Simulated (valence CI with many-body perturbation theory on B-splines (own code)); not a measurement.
**Sensitivity of CI+MBPT for Md XXI**

Calculated by configuration interaction combined with many-body perturbation theory (CI+MBPT): three valence electrons over a frozen Dirac-Fock core [Xe] 4f14 5d10, a basis of 5 s, 5 p, 5 d, 5 f, 2 g functions for each j, with the one-electron correlation potential Σ1, the two-electron term Σ2, the three-electron term Σ3, Breit, model QED; selected CI, second order for the rest (own B-spline code, finite nucleus).

No measured spectrum was set against this ion. As an estimate, terms of the open shell hold to a few per cent of their energy, and close levels can change places; configurations with another count of f electrons can be misplaced by thousands of cm⁻¹.

The reference run has the lowest level (5f5/2 6s^2) J=5/2 and an ionisation energy of 425.840 eV. Its largest variational space holds 3532 state functions.

Levels are named by their leading jj configuration (3d3/2^4 stands for four electrons in 3d with j = 3/2), which in mixed levels can hold well under half, so a name can repeat and another be missing. Letters in brackets count levels of one name in rising energy.

Changed runs:
A. mean field of the open f shell in the denominators off → on
B. lowest core n in screening and Σ2 4 → 2
C. size limit of the variational space 10000 → 1500; second order for the rest on → off
D. start configuration 5f1 6s2 → 5s3 (bad on purpose)

Excitation energies of the reference run in cm⁻¹, and shifts in cm⁻¹:

| Level | Reference | A | B | C |
| --- | --- | --- | --- | --- |
| (5f7/2 6s^2) J=7/2 | 29079 | +6.2 | -1.2 | 0 |
| (6s^2 6p1/2) J=1/2 | 122611 | +38 | +41 | -0.6 |
| (5f5/2^2 6s) J=7/2 | 132399 | +0.6 | -36 | +23 |
| (5f5/2^2 6s) J=9/2 | 139486 | +5.6 | -36 | +24 |
| (5f5/2^2 6s) J=3/2 | 143655 | -4.0 | -36 | +12 |
| (5f5/2^2 6s) J=5/2 | 149152 | -0.9 | -36 | +27 |
| (5f5/2 5f7/2 6s) J=11/2 [a] | 161254 | +12 | -39 | +2.2 |
| (5f5/2 5f7/2 6s) J=9/2 [a] | 165137 | +8.5 | -36 | +23 |
| (5f5/2 5f7/2 6s) J=7/2 [a] | 165725 | +5.9 | -37 | +30 |
| (5f5/2 5f7/2 6s) J=9/2 [b] | 173374 | +12 | -36 | +32 |
| (5f5/2 5f7/2 6s) J=5/2 [a] | 175360 | +3.1 | -36 | +37 |
| (5f5/2 5f7/2 6s) J=7/2 [b] | 176492 | +8.6 | -33 | +44 |
| Ionisation energy (eV) | 425.840 | +0.007 | -0.008 | -0.00027 |

Run D: It gave no result: a shell was given more electrons than it holds. The program said: "a valence shell holds more than 4l+2 electrons".

Timing: 4 of the runs behind this took 1.7 to 3.3 min of wall time each, on one thread of Arm Neoverse N1. The hosts were shared with other jobs, which can slow a run.
